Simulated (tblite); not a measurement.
Computed values, GFN2-xTB/tblite, gas phase, harmonic and unscaled. Errors from tens to a few hundred cm⁻¹ against measured bands are possible. Modes of hydrogen on aluminium, arsenic and silicon can be 10 to 20 % off. One conformer each. Thermal functions are those of the rigid rotor and harmonic oscillator, without mixing of conformers.

Question: Order these by their ideal-gas entropy at 500 K and 1 bar, highest first (J/(mol K)).
A. `O=[N+]([O-])c1ccccc1Br`
B. `CC([C@H]1C[AsH]CCC1)C`
C. `O=Cc1ccc(C(=O)Cl)s1`
D. `N#C[C@H]1C[Si@H](C(=O)O)C1`
E. `C[C@H]1C[CH2][AlH][CH2]1`

Answer: B (549.7), D (526.0), C (503.4), A (480.9), E (437.7).

| SMILES | atoms | mass (u) | symmetry number | modes under 300 cm⁻¹ | ZPE (kJ/mol) | S translation (J/(mol K)) | S rotation | S vibration | S | Cp |
| --- | --- | --- | --- | --- | --- | --- | --- | --- | --- | --- |
| CC(C)[C@@H]1CCC[AsH]C1 | 26 | 188.05 | 1 | 9 | 601.8 | 184.9 | 133.7 | 231.0 | 549.7 | 295.6 |
| N#C[C@H]1C[Si@H](C(=O)O)C1 | 16 | 141.02 | 1 | 7 | 292.5 | 181.3 | 129.9 | 214.7 | 526.0 | 223.0 |
| O=Cc1ccc(C(=O)Cl)s1 | 13 | 173.95 | 1 | 7 | 193.0 | 183.9 | 134.1 | 185.4 | 503.4 | 198.8 |
| O=[N+]([O-])c1ccccc1Br | 14 | 200.94 | 1 | 6 | 235.8 | 185.7 | 134.4 | 160.8 | 480.9 | 198.8 |
| C[C@H]1C[CH2][AlH][CH2]1 | 17 | 98.07 | 1 | 4 | 370.1 | 176.8 | 120.6 | 140.3 | 437.7 | 202.1 |

Entropies and Cp are for 500 K and 1 bar.

Cost: 5 timed runs behind this (GFN2-xTB harmonic vibrations; inputs of 13 to 26 atoms) needed 0.48 to 2 s of wall time each (median 0.63 s), on one thread of various Arm Neoverse and Intel Xeon processors. The hosts were shared with other jobs, which can slow a run.
